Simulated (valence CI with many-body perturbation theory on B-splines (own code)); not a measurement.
Values are calculated unless marked as measured or tabulated.
Ladder of approximations for Rn52+

Level of theory: relativistic CI+MBPT: six valence electrons over a frozen Dirac-Fock core [Ar] 3d10, a basis of 9 s, 9 p, 8 d, 6 f, 3 g, 1 h functions for each j, with the one-electron correlation potential Σ1 (screened to all orders), the two-electron term Σ2, the three-electron term Σ3, Breit, model QED; selected single and double excitations, second order for the rest, scaled by the run's own slope (own B-spline code, finite nucleus).

No measured spectrum was set against this ion. As an estimate, large intervals hold to a few tenths of a per cent, small ones and those within an open d or f shell to about a per cent. Among the levels kept, up to 570 cm⁻¹ of a level comes from second order outside the variational space, and about a tenth of that is noise between levels of different J, which matters for small intervals.

Each rung adds one term. CI alone is the Dirac-Coulomb CI over the frozen core; QED comes last and gives the full result, which names the levels. Energies are above (4s^2 4p1/2^2 4p3/2^2) J=2 on the same rung, in × 10³ cm⁻¹.

Levels are named by their leading jj configuration (3d3/2^4 stands for four electrons in 3d with j = 3/2), which in mixed levels can hold well under half, so a name can repeat and another be missing. Letters in brackets count levels of one name in rising energy.

| Level | CI alone | Σ1 | Σ2 | Σ3 | Breit | QED | Full |
| --- | --- | --- | --- | --- | --- | --- | --- |
| (4s^2 4p1/2^2 4p3/2^2) J=0 | 89.98 | +0.01 | -0.97 | -0.35 | +0.65 | -0.06 | 89.27 |
| (4s^2 4p1/2^2 4p3/2 4d3/2) J=2 | 1601.2 | -2.43 | -2.08 | +0.50 | -3.61 | -4.08 | 1589.5 |
| (4s^2 4p1/2^2 4p3/2 4d3/2) J=0 | 1630.6 | -2.42 | -2.40 | +0.48 | -2.68 | -4.11 | 1619.4 |
| (4s^2 4p1/2^2 4p3/2 4d3/2) J=1 | 1638.0 | -2.40 | -2.90 | +0.41 | -3.47 | -4.14 | 1625.5 |
| (4s^2 4p1/2^2 4p3/2 4d3/2) J=3 | 1643.0 | -2.40 | -2.32 | +0.33 | -4.39 | -4.06 | 1630.1 |
| (4s^2 4p1/2 4p3/2^3) J=1 | 1700.3 | +3.13 | +3.23 | +0.11 | -18.18 | +1.26 | 1689.8 |
| (4s^2 4p1/2 4p3/2^3) J=2 | 1745.3 | +3.14 | +2.35 | -0.07 | -18.57 | +1.34 | 1733.5 |
| (4s^2 4p1/2^2 4p3/2 4d5/2) J=4 | 1980.3 | -1.19 | -2.47 | +0.52 | -11.11 | -3.18 | 1962.9 |
| (4s^2 4p1/2^2 4p3/2 4d5/2) J=2 | 2017.0 | -1.14 | -4.07 | +0.48 | -10.51 | -3.41 | 1998.4 |
| (4s^2 4p1/2^2 4p3/2 4d5/2) J=3 | 2128.1 | -1.19 | -8.54 | -0.13 | -10.84 | -3.22 | 2104.2 |
| (4s^2 4p1/2^2 4p3/2 4d5/2) J=1 | 2165.2 | -1.15 | -7.16 | -0.34 | -9.86 | -3.25 | 2143.5 |
| (4s 4p1/2^2 4p3/2^3) J=2 | 2807.1 | +1.81 | -0.41 | +0.59 | -5.27 | -15.45 | 2788.4 |
| (4s 4p1/2^2 4p3/2^3) J=1 | 2934.8 | +1.78 | -3.27 | +0.42 | -6.05 | -14.90 | 2912.8 |
| (4s^2 4p1/2^2 4d3/2^2) J=2 | 3233.6 | -4.83 | -4.56 | +0.92 | -7.23 | -8.20 | 3209.7 |
| (4s^2 4p1/2 4p3/2^2 4d3/2) J=2 [a] | 3256.0 | +0.70 | +1.18 | +0.87 | -22.20 | -2.71 | 3233.9 |
| (4s^2 4p1/2 4p3/2^2 4d3/2) J=1 [a] | 3256.7 | +0.72 | +0.69 | +0.86 | -21.62 | -2.98 | 3234.4 |
| (4s^2 4p1/2 4p3/2^2 4d3/2) J=0 | 3262.4 | +0.72 | +1.20 | +0.88 | -22.24 | -2.85 | 3240.1 |
| (4s^2 4p1/2 4p3/2^2 4d3/2) J=3 [a] | 3296.4 | +0.72 | +0.77 | +0.69 | -23.21 | -2.70 | 3272.7 |
| (4s^2 4p1/2^2 4d3/2^2) J=0 | 3325.8 | -4.78 | -5.68 | +0.52 | -6.25 | -8.20 | 3301.4 |
| (4s^2 4p1/2 4p3/2^2 4d3/2) J=4 | 3336.7 | +0.70 | +0.56 | +0.44 | -23.98 | -2.71 | 3311.7 |
| (4s^2 4p1/2 4p3/2^2 4d3/2) J=2 [b] | 3393.0 | +0.73 | -0.66 | +0.29 | -22.27 | -2.76 | 3368.3 |
| (4s^2 4p1/2 4p3/2^2 4d3/2) J=3 [b] | 3485.3 | +0.74 | -7.17 | -0.08 | -22.90 | -2.71 | 3453.2 |
| (4s^2 4p3/2^4) J=0 | 3480.5 | +6.26 | +5.32 | -0.15 | -36.16 | +2.47 | 3458.3 |
| (4s^2 4p1/2 4p3/2^2 4d3/2) J=2 [c] | 3498.4 | +0.81 | -8.32 | -0.07 | -21.70 | -3.25 | 3465.9 |
| (4s^2 4p1/2 4p3/2^2 4d3/2) J=1 [b] | 3512.7 | +0.86 | -9.40 | -0.07 | -21.04 | -3.66 | 3479.3 |
| (4s^2 4p1/2 4p3/2^2 4d3/2) J=1 [c] | 3585.4 | +0.81 | -9.28 | -0.44 | -21.32 | -3.15 | 3552.0 |
| (4s^2 4p1/2 4p3/2^2 4d5/2) J=3 [a] | 3618.8 | +1.91 | +0.96 | +0.91 | -28.83 | -1.84 | 3591.9 |
| (4s^2 4p1/2 4p3/2^2 4d5/2) J=4 [a] | 3620.9 | +1.92 | +1.03 | +0.86 | -29.12 | -1.83 | 3593.8 |
| (4s^2 4p1/2^2 4d3/2 4d5/2) J=3 | 3640.1 | -3.48 | -6.52 | +0.87 | -14.37 | -7.22 | 3609.4 |
| (4s^2 4p1/2^2 4d3/2 4d5/2) J=4 | 3669.4 | -3.22 | -5.72 | +0.79 | -15.17 | -6.83 | 3639.2 |
| (4s^2 4p1/2^2 4d3/2 4d5/2) J=2 | 3681.3 | -3.46 | -7.45 | +0.75 | -14.23 | -7.26 | 3649.7 |

The middle columns are the shifts that each term adds.

(1) How does the ionisation energy move along the ladder, and which term matters most?

## Answers

(1) CI alone 3085.5, + Σ1 3087.1, + Σ2 3087.7, + Σ3 3087.1, + Breit 3084.5, + QED 3084.2 eV. The largest step is Breit, -2.6 eV. NIST lists 3082 ± 4 eV (theoretical).

The calculation behind this took 13 min of wall time on one thread of Intel Xeon at 2.3 GHz. The host was shared with other jobs, which can slow a run.
